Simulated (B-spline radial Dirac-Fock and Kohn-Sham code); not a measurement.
The computed values come from an atomic code on a B-spline grid: Dirac-Fock ΔSCF + Breit + QED. Free atoms and ions in their tabulated ground configurations, energies from the vacuum level.

Question: Order these levels by binding energy, lowest first.
A. Ac⁷⁺ 5s
B. As⁷⁺ 3s
C. Te⁵⁺ 4p1/2
D. Gd⁷⁺ 4d5/2
E. Er²⁺ 4s
F. K⁶⁺ 2p1/2

Answer: C (198.6 eV), D (260.8 eV), B (349.9 eV), A (367.3 eV), F (419.9 eV), E (472.7 eV).
